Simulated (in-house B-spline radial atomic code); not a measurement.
Fr⁺. Computed with a B-spline radial atomic code. Model: non-relativistic spherical atom: semilocal Troullier-Martins pseudo-atom, one channel per l, against all electrons, high spin, G0W0 and RPA with empty states to l = 8, local potential for every l without a channel, a model core (radius 0 = none) keeps its share of the functional.

A spurious bound state in the pseudo-atom.

The core holds an angular momentum without a channel of its own, so the local potential lets valence electrons into it.

Without relativity these are model numbers for so heavy an element.

What the tables leave out is listed at the end.

The pseudopotential gives back the lowest level of each angular momentum of its own functional in the configuration it was made in; a second state of the same l is only approximately right. Exact exchange, RPA and GW see the smooth pseudo-orbitals and miss the exchange with the core, for which the functional's share stands in. The column with an uncorrelated core keeps all orbitals and exact exchange, and so separates missing core correlation from pseudisation. Only the three outermost levels and the lowest empty one were computed. RPA here is direct RPA, with no exchange kernel, and its energies carry an (l + 1/2)⁻⁴ tail. A hybrid on a potential with a model core restores only its own semilocal share of the core's exchange.

Command:
```bash
python run_psgw.py task.json out
```
Settings (lengths in bohr, energies in hartree):
```
Z                      87
electrons              86
configuration          [Xe] 4f14 5d10 6s2 6p6
generated_in           [Rn] 7s1
functional             pbe,pbe
core_shells            12
radius_factor          0.9
core_correction        False
```

Time taken, with all properties: 20 s on 1 thread of Intel(R) Xeon(R) 6975P-C (Granite Rapids), with other jobs on the host.

Given: made with PBE; model core radius 0 bohr; local radius 0.962 bohr; mean-field start PBE.

Valence shells of the generating configuration: 5d, 6s, 6p, 7s.

Channel: s 1.603, p 1.802, d 0.814 (radii in bohr).

Computed: largest level miss in the spin-unpolarised generating configuration 0.033 eV; valence RPA correlation energy pseudo -1.5233 hartree; all-electron RPA polarisability, core included 18.989 bohr³; pseudo-atom RPA polarisability 18.921 bohr³.

| level | occupied | mean-field all-electron (eV) | mean-field pseudo minus all (eV) | G0W0 all-electron (eV) | G0W0 uncorrelated core minus all (eV) | G0W0 pseudo minus all (eV) | exchange self-energy all-electron (eV) | exchange self-energy pseudo (eV) |
| --- | --- | --- | --- | --- | --- | --- | --- | --- |
| 6p | 1 | -17.333 | -0.053 | -21.867 | 0.064 | -0.479 | -19.722 | -18.464 |

What is the valence RPA correlation energy all-electron orbitals?

-1.0331 hartree.

Given: mean-field start PBE0.

Computed: valence RPA correlation energy all-electron orbitals -0.97888 hartree; all-electron RPA polarisability, core included 17.185 bohr³; pseudo-atom RPA polarisability 16.612 bohr³.

```csv
level,occupied,mean-field all-electron (eV),mean-field pseudo minus all (eV),G0W0 all-electron (eV),G0W0 uncorrelated core minus all (eV),G0W0 pseudo minus all (eV),exchange self-energy all-electron (eV),exchange self-energy pseudo (eV)
6p,1,-18.682,-0.197,-22.03,0.066,-0.544,-19.696,-18.743
```

What is the valence RPA correlation energy pseudo?

-1.4433 hartree.

Given: mean-field start Hartree-Fock.

Computed: valence RPA correlation energy all-electron orbitals -0.84916 hartree; all-electron RPA polarisability, core included 14.135 bohr³; pseudo-atom RPA polarisability 12.392 bohr³.

```json
{"level": "6p", "occupied": "1", "mean-field all-electron (eV)": "-21.613", "mean-field pseudo minus all (eV)": "-0.866", "G0W0 all-electron (eV)": "-22.411", "G0W0 uncorrelated core minus all (eV)": "0.067", "G0W0 pseudo minus all (eV)": "-0.187", "exchange self-energy all-electron (eV)": "-19.427", "exchange self-energy pseudo (eV)": "-19.437"}
{"level": "6s", "occupied": "1", "mean-field all-electron (eV)": "-35.176", "mean-field pseudo minus all (eV)": "-0.477", "G0W0 all-electron (eV)": "-33.633", "G0W0 uncorrelated core minus all (eV)": "0.111", "G0W0 pseudo minus all (eV)": "-0.37", "exchange self-energy all-electron (eV)": "-25.392", "exchange self-energy pseudo (eV)": "-24.163"}
{"level": "7s (empty)", "occupied": "0", "mean-field all-electron (eV)": "-3.19", "mean-field pseudo minus all (eV)": "-0.035", "G0W0 all-electron (eV)": "-3.5326", "G0W0 uncorrelated core minus all (eV)": "0.008", "G0W0 pseudo minus all (eV)": "-0.015", "exchange self-energy all-electron (eV)": "-0.58554", "exchange self-energy pseudo (eV)": "-0.49338"}
```

What is the valence RPA correlation energy pseudo?

-1.2575 hartree.

Among the listed levels the largest G0W0 shift of the pseudo-atom is -0.54 eV, for 6p on the PBE0 start, while leaving the core uncorrelated moves that level by +0.07 eV.  Not in the tables (levels of low weight, unsolved or above zero; the highest and the empty levels are kept at any weight): on PBE the pseudo-atom's empty level 5f at -9.0 eV, below the lowest empty all-electron level, a spurious state that also inflates its RPA energy and polarisability; on PBE the G0W0 levels 6s (pseudo minus all -0.33 eV, weights 0.32 and 0.36), 5d (pseudo minus all +3.76 eV, weights 0.06 and 0.74); on PBE0 the pseudo-atom's empty level 5f at -6.1 eV, below the lowest empty all-electron level, a spurious state that also inflates its RPA energy and polarisability; on PBE0 the G0W0 levels 6s (pseudo minus all -0.62 eV, weights 0.61 and 0.64), 5d (pseudo minus all +4.30 eV, weights 0.53 and 0.54); on Hartree-Fock the G0W0 levels 5d (pseudo minus all +5.90 eV, weights 0.37 and 0.70).
